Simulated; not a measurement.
The numbers below are computed, except where a source is named.
Ac, configuration [Rn] 6d1 7s2. Level of theory: scalar-relativistic Kohn-Sham, r2SCAN, spin-polarised, spherical densities, finite nucleus; open shells are filled with parallel spins first (spin-orbit coupling, left out, can overturn this in heavy ions); meta-GGA in the generalised Kohn-Sham scheme; Fermi nuclear charge, rms radius 5.6697 fm (a radial shooting solver on a logarithmic mesh with Libxc functionals).

Unscreened Slater integrals over Kohn-Sham orbitals (hartree). They are taken over the spin-up orbitals.

F0(6d,6d): 0.25934
F2(6d,6d): 0.13181
F4(6d,6d): 0.085815
F0(6d,7s): 0.22717
G2(6d,7s): 0.091878
F0(6d,6p): 0.31687
F2(6d,6p): 0.13663
G1(6d,6p): 0.13928
G3(6d,6p): 0.086570
F0(6d,6s): 0.32825
G2(6d,6s): 0.064334
F0(7s,7s): 0.20906
F0(7s,6p): 0.25703
G1(7s,6p): 0.024521
F0(7s,6s): 0.26283
G0(7s,6s): 0.010560
F0(6p,6p): 0.45336
F2(6p,6p): 0.24713
F0(6p,6s): 0.49535
G1(6p,6s): 0.31038
F0(6s,6s): 0.55730

Derived for the open shells (J is the average intra-shell exchange parameter used in DFT+U). 6d: Racah B = F2/49 - 5 F4/441 = 0.001717 hartree, C = 35 F4/441 = 0.006811 hartree, C/B = 3.97, F4/F2 = 0.651, J = (F2 + F4)/14 = 0.01554 hartree.

The run behind this took 0.27 s (wall time) on one thread (processor not recorded).
